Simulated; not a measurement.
A set of 12 reactions (ligand exchange), with CCSD(T)/CBS values in kJ/mol:

```tsv
reaction	ΔE
`Cl[CH2][GeH]([Cl])[Cl]` + H₂S → `[SH][GeH]([Cl])[Cl]` + `CCl`	-61.2
`BC` + `[CH3][GeH]([NH2])[F]` → `B[NH][GeH]([CH3])[F]` + CH₄	-142.7
`BC([SiH3])[SiH2]F` + `C=CN[SiH2]Cl` → `C=CN([SiH3])[SiH2]Cl` + `BC[SiH2]F`	-20.3
`CC(=O)O[Si](F)(OC(C)=O)OC(C)=O` + `CC(=O)O` → `CC(=O)O[Si](OC(C)=O)(OC(C)=O)OC(C)=O` + H–F	47.7
`[F][Ge]([F])([Cl])[Cl]` + H–F → `[F][Ge]([F])([F])[Cl]` + HCl	12.4
`C[O][Al]([F])[SH]` + `BCO` → `BC[O][Al]([F])[SH]` + CH₃OH	1.6
`B[O][GeH2][CH3]` + HI → `[CH3][GeH2][I]` + `BO`	-62.4
`F[Si](F)(S)S` + HCl → `F[Si](F)(S)Cl` + H₂S	-35.9
`C=C(C)[SiH2]F` + `B[SiH2]O` → `B[SiH2]O[SiH2]F` + `C=CC`	-130.6
`[CH3][Al]([NH2])[OH]` + NH₃ → `[CH3][Al]([NH2])[NH2]` + H₂O	49.0
`[OH][Zn][O][SiH3]` + `O[SiH3]` → `[SiH3][O][Zn][O][SiH3]` + H₂O	-24.9
`O[SiH](F)CCl` + HI → `O[SiH](F)I` + `CCl`	-89.1
```

Program: an electronic-structure code. Geometries: PBE0-D4/def2-TZVP. ΔE: electronic, gas phase. CCSD(T)/CBS adds triple-zeta CCSD(T) − MP2 to the extrapolated MP2 energy (def2 sets, frozen cores). This one scheme is used for every species. Functionals use def2-TZVPP. B3LYP here is the variant with VWN-RPA as its local correlation; programs differ in this. def2 core potentials past Kr. For Ge, I outer-core shells are correlated without core-valence functions, which leaves a few kJ/mol of doubt a bond. Scalar relativity is left out up to krypton. Each species was taken in one conformer, which may not be the lowest. Close contacts that the SMILES don't draw, and that count in the energies: O···B 1.68 Å in `BCO`.

Problem. Give the mean, mean absolute and largest difference (level minus CCSD(T)/CBS, kJ/mol) for: PBE-D4, r2SCAN-D4, PBE0-D4, B3LYP-D4, B2PLYP, PBE, r2SCAN, PBE0, B3LYP, SCS-MP2/def2-TZVPP, CCSD(T)/def2-TZVPP, SCS-MP2/def2-QZVPP, HF/CBS(def2), MP2/CBS(def2). (Best estimate.)

Solution. The program gave:
```
             level  mean  mean absolute  largest
            PBE-D4   4.2            5.8     16.5
         r2SCAN-D4   1.7            3.9      9.1
           PBE0-D4   1.8            4.2      9.5
          B3LYP-D4  -0.1            2.8     -5.9
            B2PLYP   0.8            4.1     13.0
               PBE   5.2            7.9     19.3
            r2SCAN   2.1            4.8     13.9
              PBE0   2.8            5.9     15.4
             B3LYP   1.5            5.8     20.7
SCS-MP2/def2-TZVPP   0.1            3.5     -7.3
CCSD(T)/def2-TZVPP   1.4            3.1      9.4
SCS-MP2/def2-QZVPP  -0.9            2.7     -4.8
      HF/CBS(def2)  -6.1           11.7    -28.3
     MP2/CBS(def2)  -1.1            2.9     -9.5
```

The largest T1 diagnostic in the set is 0.016, for `[OH][Zn][O][SiH3]` (customary mark 0.02).

CCSD(T)/CBS is a level of theory with its own doubt, and the functionals carry their triple-zeta basis error, so these figures describe this set and don't rank the functionals.

Wall times of runs on species here (2 to 29 atoms): PBE-D4/def2-TZVPP single point (42 runs), 0.2 to 7.5 s each on 2 to 11 threads, plus one NVIDIA H100 GPU for 4 of the runs; B3LYP-D4/def2-TZVPP single point (42 runs), 0.25 to 9 s each on 2 to 11 threads, plus one NVIDIA H100 GPU for 4 of the runs; r2SCAN-D4/def2-TZVPP single point (42 runs), 0.45 to 9 s each on 2 to 11 threads, plus one NVIDIA H100 GPU for 4 of the runs; MP2/def2-QZVPP single point (27 runs), 4.3 to 43 s each on 2 to 11 threads, plus one NVIDIA H100 GPU for 3 of the runs; PBE0-D4/def2-TZVP relaxation (42 runs), 0.6 to 80 s each on 2 to 11 threads, plus one NVIDIA H100 GPU for 6 of the runs; PBE0-D4/def2-TZVP vibrational analysis (34 runs), 0.8 s to 4.8 min each on 2 to 4 threads, plus one NVIDIA H100 GPU for 2 of the runs. They ran on various AMD EPYC, Arm Neoverse and Intel Xeon processors (where recorded). Some hosts and some GPUs were shared, and the program was a development build.
